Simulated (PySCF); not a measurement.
PySCF job for H3O3Si, SMILES O[Si](O)O, multiplicity 2, M06-2X/def2-TZVPD. Geometry optimised at PBE-D3(BJ)/def2-SVP. The isomer is the one that the SMILES or the coordinates give; other isomers of the formula were not compared. One conformer was computed; it need not be the lowest.

```python
import numpy as np
from pyscf import gto, scf, dft, lo
from pyscf.data import radii
from pyscf.prop.polarizability import uks as pol

mol = gto.M(
    atom='''
    O    -1.56237358   -0.11164961   -0.23150450
    Si   -0.00000000   -0.00000000    0.37738406
    O     0.68449539    1.40888002   -0.23150449
    O     0.87787819   -1.29723041   -0.23150450
    H    -2.15873594    0.58821977    0.09091037
    H     1.58878124    1.57541027    0.09091037
    H     0.56995470   -2.16363006    0.09091037
    ''',
    basis='def2-TZVPD',
    charge=0,
    spin=1,
    max_memory=1600,
    verbose=4,
)
mf = dft.UKS(mol, xc='m06-2x').density_fit(auxbasis='def2-universal-jkfit')
mf.grids.level = 4
mf.conv_tol = 1e-10
mf.max_cycle = 100
mf.kernel()
fine, coarse = mf.grids, dft.Grids(mol).set(level=1).build(with_non0tab=True)
for _ in range(3):  # follow internal instabilities
    mf.grids = coarse
    mo, _, stable, _ = mf.stability(return_status=True, nroots=4)
    mf.grids = fine
    if stable:
        break
    mf.kernel(mf.make_rdm1(mo, mf.mo_occ))
mf.analyze()

# [left out here: the lines that compute and print the populations, bond orders and multipoles]
```

Program output:

```
PySCF version 2.14.0

[INPUT] verbose = 4
[INPUT] num. atoms = 7
[INPUT] num. electrons = 41
[INPUT] charge = 0
[INPUT] spin (= nelec alpha-beta = 2S) = 1
[INPUT] symmetry False subgroup None
[INPUT] Mole.unit = angstrom
[INPUT] Symbol           X                Y                Z      unit          X                Y                Z       unit  Magmom
[INPUT]  1 O     -1.562373580000  -0.111649610000  -0.231504500000 AA   -2.952458170456  -0.210987184815  -0.437480101604 Bohr   0.0
[INPUT]  2 Si     0.000000000000   0.000000000000   0.377384060000 AA    0.000000000000   0.000000000000   0.713152517176 Bohr   0.0
[INPUT]  3 O      0.684495390000   1.408880020000  -0.231504490000 AA    1.293508820627   2.662397380172  -0.437480082707 Bohr   0.0
[INPUT]  4 O      0.877878190000  -1.297230410000  -0.231504500000 AA    1.658949349829  -2.451410195357  -0.437480101604 Bohr   0.0
[INPUT]  5 H     -2.158735940000   0.588219770000   0.090910370000 AA   -4.079419701856   1.111574266355   0.171795701183 Bohr   0.0
[INPUT]  6 H      1.588781240000   1.575410270000   0.090910370000 AA    3.002361415447   2.977093944127   0.171795701183 Bohr   0.0
[INPUT]  7 H      0.569954700000  -2.163630060000   0.090910370000 AA    1.077058286409  -4.088668248276   0.171795701183 Bohr   0.0

nuclear repulsion = 174.353222346586
number of shells = 72
number of NR pGTOs = 267
number of NR cGTOs = 190
basis = def2-TZVPD
ecp = {}


******** <class 'pyscf.df.df_jk.DFUKS'> ********
method = DFUKS
initial guess = minao
damping factor = 0
level_shift factor = 0
DIIS = <class 'pyscf.scf.diis.CDIIS'>
diis_start_cycle = 1
diis_space = 8
diis_damp = 0
SCF conv_tol = 1e-10
SCF conv_tol_grad = None
SCF max_cycles = 100
direct_scf = False
number electrons alpha = 21  beta = 20
XC library pyscf.dft.libxc version 7.1.2
    S. Lehtola, C. Steigemann, M. J. T. Oliveira, and M. A. L. Marques,  SoftwareX 7, 1–5 (2018)
XC functionals = m06-2x
    Y. Zhao and D. G. Truhlar,  Theor. Chem. Acc. 120, 215 (2008)
    Y. Zhao and D. G. Truhlar,  Theor. Chem. Acc. 120, 215 (2008)
radial grids:
    Treutler-Ahlrichs [JCP 102, 346 (1995); DOI:10.1063/1.469408] (M4) radial grids

becke partition: Becke, JCP 88, 2547 (1988); DOI:10.1063/1.454033
pruning grids: <function nwchem_prune>
grids dens level: 4
symmetrized grids: False
atomic radii adjust function: <function treutler_atomic_radii_adjust>
small_rho_cutoff = 0
Set gradient conv threshold to 1e-05
tot grids = 160824
******** <class 'pyscf.df.df.DF'> ********
auxbasis = def2-universal-jkfit
init E= -517.298048473165
  alpha nocc = 21  HOMO = -0.184092602753758  LUMO = -0.0137429500484537
  beta  nocc = 20  HOMO = -0.474392026959007  LUMO = -0.184092602753779

WARN: HOMO -0.184092602753758 >= LUMO -0.184092602753779

cycle= 1 E= -516.900306697519  delta_E= 0.398  |g|=  0.7  |ddm|= 1.57
  alpha nocc = 21  HOMO = -0.225253411815991  LUMO = 0.0168449685071921
  beta  nocc = 20  HOMO = -0.297611368935137  LUMO = -0.0992214209424915
  HOMO = -0.225253411816  LUMO = -0.0992214209425  gap/eV = 3.42951
cycle= 2 E= -516.787990572738  delta_E= 0.112  |g|= 0.922  |ddm|= 1.11
  alpha nocc = 21  HOMO = -0.260744009536275  LUMO = 0.0151038606590814
  beta  nocc = 20  HOMO = -0.421765849653654  LUMO = -0.0826685683135508
  HOMO = -0.260744009536  LUMO = -0.0826685683136  gap/eV = 4.84568
cycle= 3 E= -517.083773920174  delta_E= -0.296  |g|= 0.0373  |ddm|= 0.607
  alpha nocc = 21  HOMO = -0.265172753440346  LUMO = 0.0130192507650119
  beta  nocc = 20  HOMO = -0.418426389604693  LUMO = -0.0890209186350646
  HOMO = -0.26517275344  LUMO = -0.0890209186351  gap/eV = 4.79334
cycle= 4 E= -517.084742903529  delta_E= -0.000969  |g|= 0.00959  |ddm|= 0.0851
  alpha nocc = 21  HOMO = -0.266872700320448  LUMO = 0.0109695313507397
  beta  nocc = 20  HOMO = -0.418050150391661  LUMO = -0.0957557901806751
  HOMO = -0.26687270032  LUMO = -0.0957557901807  gap/eV = 4.65633
cycle= 5 E= -517.084871438149  delta_E= -0.000129  |g|= 0.00306  |ddm|= 0.0525
  alpha nocc = 21  HOMO = -0.267618441165602  LUMO = 0.0104822960349936
  beta  nocc = 20  HOMO = -0.418378232789085  LUMO = -0.0971550272800741
  HOMO = -0.267618441166  LUMO = -0.0971550272801  gap/eV = 4.63855
cycle= 6 E= -517.084888352265  delta_E= -1.69e-05  |g|= 0.00122  |ddm|= 0.0273
  alpha nocc = 21  HOMO = -0.267461390127949  LUMO = 0.0104763784216212
  beta  nocc = 20  HOMO = -0.418160328756352  LUMO = -0.0971592593795449
  HOMO = -0.267461390128  LUMO = -0.0971592593795  gap/eV = 4.63416
cycle= 7 E= -517.084890224916  delta_E= -1.87e-06  |g|= 0.000389  |ddm|= 0.00844
  alpha nocc = 21  HOMO = -0.267541841535092  LUMO = 0.0104752675224001
  beta  nocc = 20  HOMO = -0.418199691184396  LUMO = -0.0972110227771168
  HOMO = -0.267541841535  LUMO = -0.0972110227771  gap/eV = 4.63494
cycle= 8 E= -517.084890458496  delta_E= -2.34e-07  |g|= 0.000104  |ddm|= 0.00247
  alpha nocc = 21  HOMO = -0.267524470448173  LUMO = 0.0104750327525457
[...]
pop of  1 Si 3s        0.68123 | 0.32718
pop of  1 Si 4s        0.01107 | 0.00224
pop of  1 Si 5s        0.00063 | 0.00066
pop of  1 Si 6s        0.00035 | 0.00030
pop of  1 Si 2px       0.99997 | 0.99997
pop of  1 Si 2py       0.99997 | 0.99997
pop of  1 Si 2pz       0.99997 | 0.99996
pop of  1 Si 3px       0.22817 | 0.22916
pop of  1 Si 3py       0.22817 | 0.22916
pop of  1 Si 3pz       0.55875 | 0.16481
pop of  1 Si 4px       0.00389 | 0.00355
pop of  1 Si 4py       0.00389 | 0.00355
pop of  1 Si 4pz       0.00186 | 0.00122
pop of  1 Si 5px       0.00134 | 0.00130
pop of  1 Si 5py       0.00134 | 0.00130
pop of  1 Si 5pz       0.00021 | 0.00018
pop of  1 Si 6px       0.00006 | 0.00007
pop of  1 Si 6py       0.00006 | 0.00007
pop of  1 Si 6pz       0.00003 | 0.00001
pop of  1 Si 3dxy      0.00710 | 0.00730
pop of  1 Si 3dyz      0.00575 | 0.00607
pop of  1 Si 3dz^2     0.02265 | 0.00462
pop of  1 Si 3dxz      0.00575 | 0.00607
pop of  1 Si 3dx2-y2    0.00710 | 0.00730
pop of  1 Si 4dxy      0.00179 | 0.00159
pop of  1 Si 4dyz      0.00049 | 0.00048
pop of  1 Si 4dz^2     0.00047 | 0.00083
pop of  1 Si 4dxz      0.00049 | 0.00048
pop of  1 Si 4dx2-y2    0.00179 | 0.00159
pop of  1 Si 5dxy      0.00073 | 0.00073
pop of  1 Si 5dyz      0.00038 | 0.00042
pop of  1 Si 5dz^2     0.00067 | 0.00021
pop of  1 Si 5dxz      0.00038 | 0.00042
pop of  1 Si 5dx2-y2    0.00073 | 0.00073
pop of  1 Si 4f-3      0.00131 | 0.00127
pop of  1 Si 4f-2      0.00016 | 0.00021
pop of  1 Si 4f-1      0.00052 | 0.00060
pop of  1 Si 4f+0      0.00042 | 0.00043
pop of  1 Si 4f+1      0.00052 | 0.00060
pop of  1 Si 4f+2      0.00016 | 0.00021
pop of  1 Si 4f+3      0.00036 | 0.00033
pop of  2 O 1s        0.99999 | 0.99999
pop of  2 O 2s        0.82920 | 0.82557
pop of  2 O 3s        0.00158 | 0.00149
pop of  2 O 4s        0.00153 | 0.00061
pop of  2 O 5s        0.00149 | 0.00025
pop of  2 O 6s        0.00048 | 0.00005
pop of  2 O 2px       0.75150 | 0.74967
pop of  2 O 2py       0.87416 | 0.86686
pop of  2 O 2pz       0.93433 | 0.87831
pop of  2 O 3px       0.00177 | 0.00176
pop of  2 O 3py       0.00182 | 0.00186
pop of  2 O 3pz       0.00363 | 0.00176
pop of  2 O 4px       0.00054 | 0.00048
pop of  2 O 4py       0.00117 | 0.00085
pop of  2 O 4pz       0.00102 | 0.00074
pop of  2 O 5px       0.00028 | 0.00026
pop of  2 O 5py       0.00034 | 0.00031
pop of  2 O 5pz       0.00074 | 0.00041
pop of  2 O 3dxy      0.00091 | 0.00088
pop of  2 O 3dyz      0.00185 | 0.00161
pop of  2 O 3dz^2     0.00135 | 0.00142
pop of  2 O 3dxz      0.00140 | 0.00137
pop of  2 O 3dx2-y2    0.00151 | 0.00151
pop of  2 O 4dxy      0.00032 | 0.00030
pop of  2 O 4dyz      0.00059 | 0.00033
pop of  2 O 4dz^2     0.00040 | 0.00040
pop of  2 O 4dxz      0.00026 | 0.00022
pop of  2 O 4dx2-y2    0.00020 | 0.00020
pop of  2 O 5dxy      0.00021 | 0.00018
pop of  2 O 5dyz      0.00018 | 0.00015
pop of  2 O 5dz^2     0.00031 | 0.00016
pop of  2 O 5dxz      0.00016 | 0.00014
pop of  2 O 5dx2-y2    0.00024 | 0.00024
pop of  2 O 4f-3      0.00008 | 0.00008
pop of  2 O 4f-2      0.00009 | 0.00007
pop of  2 O 4f-1      0.00004 | 0.00004
pop of  2 O 4f+0      0.00012 | 0.00010
pop of  2 O 4f+1      0.00004 | 0.00004
pop of  2 O 4f+2      0.00006 | 0.00005
pop of  2 O 4f+3      0.00016 | 0.00016
pop of  3 O 1s        0.99999 | 0.99999
pop of  3 O 2s        0.82920 | 0.82557
pop of  3 O 3s        0.00158 | 0.00149
pop of  3 O 4s        0.00153 | 0.00061
pop of  3 O 5s        0.00149 | 0.00025
pop of  3 O 6s        0.00048 | 0.00005
pop of  3 O 2px       0.90713 | 0.90563
pop of  3 O 2py       0.71853 | 0.71090
pop of  3 O 2pz       0.93433 | 0.87830
pop of  3 O 3px       0.00205 | 0.00215
pop of  3 O 3py       0.00154 | 0.00147
pop of  3 O 3pz       0.00363 | 0.00176
pop of  3 O 4px       0.00098 | 0.00083
pop of  3 O 4py       0.00073 | 0.00050
pop of  3 O 4pz       0.00102 | 0.00074
pop of  3 O 5px       0.00036 | 0.00035
pop of  3 O 5py       0.00026 | 0.00022
pop of  3 O 5pz       0.00074 | 0.00041
pop of  3 O 3dxy      0.00148 | 0.00147
pop of  3 O 3dyz      0.00116 | 0.00107
pop of  3 O 3dz^2     0.00135 | 0.00142
pop of  3 O 3dxz      0.00209 | 0.00191
pop of  3 O 3dx2-y2    0.00094 | 0.00092
pop of  3 O 4dxy      0.00015 | 0.00014
pop of  3 O 4dyz      0.00030 | 0.00011
pop of  3 O 4dz^2     0.00040 | 0.00040
pop of  3 O 4dxz      0.00056 | 0.00044
pop of  3 O 4dx2-y2    0.00036 | 0.00036
pop of  3 O 5dxy      0.00017 | 0.00015
pop of  3 O 5dyz      0.00022 | 0.00019
pop of  3 O 5dz^2     0.00031 | 0.00016
pop of  3 O 5dxz      0.00011 | 0.00010
pop of  3 O 5dx2-y2    0.00028 | 0.00027
pop of  3 O 4f-3      0.00008 | 0.00008
pop of  3 O 4f-2      0.00005 | 0.00004
pop of  3 O 4f-1      0.00005 | 0.00005
pop of  3 O 4f+0      0.00012 | 0.00010
pop of  3 O 4f+1      0.00003 | 0.00003
pop of  3 O 4f+2      0.00009 | 0.00008
pop of  3 O 4f+3      0.00016 | 0.00016
pop of  4 H 1s        0.31371 | 0.31402
pop of  4 H 2s        0.00349 | 0.00304
pop of  4 H 3s        0.00247 | 0.00245
pop of  4 H 2px       0.00083 | 0.00086
pop of  4 H 2py       0.00098 | 0.00101
pop of  4 H 2pz       0.00128 | 0.00127
pop of  4 H 3px       0.00040 | 0.00036
pop of  4 H 3py       0.00027 | 0.00027
pop of  4 H 3pz       0.00035 | 0.00020
pop of  5 H 1s        0.31371 | 0.31401
pop of  5 H 2s        0.00349 | 0.00304
pop of  5 H 3s        0.00247 | 0.00245
pop of  5 H 2px       0.00069 | 0.00070
pop of  5 H 2py       0.00112 | 0.00117
pop of  5 H 2pz       0.00128 | 0.00127
pop of  5 H 3px       0.00017 | 0.00017
pop of  5 H 3py       0.00049 | 0.00045
pop of  5 H 3pz       0.00035 | 0.00020
pop of  6 H 1s        0.31371 | 0.31401
pop of  6 H 2s        0.00349 | 0.00304
pop of  6 H 3s        0.00247 | 0.00245
pop of  6 H 2px       0.00119 | 0.00125
pop of  6 H 2py       0.00062 | 0.00062
pop of  6 H 2pz       0.00128 | 0.00127
pop of  6 H 3px       0.00043 | 0.00041
pop of  6 H 3py       0.00024 | 0.00022
pop of  6 H 3pz       0.00035 | 0.00020
In total            21.00000 | 20.00000
 [note: PySCF takes these on meta-Lowdin orbitals]
 ** Mulliken atomic charges   ( Nelec_alpha | Nelec_beta ) **
charge of  0O =     -0.75692  (     4.41604      4.34088 )
charge of  1Si =      1.21251  (     6.78055      6.00694 )
charge of  2O =     -0.75692  (     4.41604      4.34088 )
charge of  3O =     -0.75692  (     4.41604      4.34088 )
charge of  4H =      0.35275  (     0.32377      0.32348 )
charge of  5H =      0.35275  (     0.32377      0.32347 )
charge of  6H =      0.35275  (     0.32377      0.32347 )
Dipole moment(X, Y, Z, Debye):  0.00004, -0.00004,  2.22977
Mulliken charges [-0.5128  0.4527 -0.5128 -0.5128  0.3619  0.3619  0.3619] spin [ 0.0239  0.936   0.0239  0.0239 -0.0026 -0.0026 -0.0026]
lowdin charges [-0.1918  0.4103 -0.1918 -0.1918  0.0551  0.0551  0.0551] spin [0.1293 0.5883 0.1293 0.1293 0.0079 0.0079 0.0079]
meta_lowdin charges [-0.7569  1.2125 -0.7569 -0.7569  0.3528  0.3528  0.3528] spin [7.520e-02 7.736e-01 7.520e-02 7.520e-02 3.000e-04 3.000e-04 3.000e-04]
bond order O1-Si2: Mayer 0.981, Wiberg (Lowdin) 1.688
bond order O1-O3: Mayer -0.014, Wiberg (Lowdin) 0.239
bond order Si2-O3: Mayer 0.981, Wiberg (Lowdin) 1.688
bond order O1-O4: Mayer -0.014, Wiberg (Lowdin) 0.239
bond order Si2-O4: Mayer 0.981, Wiberg (Lowdin) 1.688
bond order O3-O4: Mayer -0.014, Wiberg (Lowdin) 0.239
bond order O1-H5: Mayer 0.833, Wiberg (Lowdin) 1.218
bond order Si2-H5: Mayer 0.020, Wiberg (Lowdin) 0.178
bond order Si2-H6: Mayer 0.020, Wiberg (Lowdin) 0.178
bond order O3-H6: Mayer 0.833, Wiberg (Lowdin) 1.218
bond order Si2-H7: Mayer 0.020, Wiberg (Lowdin) 0.178
bond order O4-H7: Mayer 0.833, Wiberg (Lowdin) 1.218
dipole / D [ 0.     -0.      2.2298] traceless quadrupole (Buckingham) / D A [[ 2.7187  0.      0.    ]
 [ 0.      2.719   0.    ]
 [ 0.      0.     -5.4378]]
ESP charges [-0.4567  0.2147 -0.4663 -0.4605  0.3863  0.393   0.3896]
Isotropic polarizability 42.006654112
Polarizability anisotropy 7.40101093096
```

The run converged.
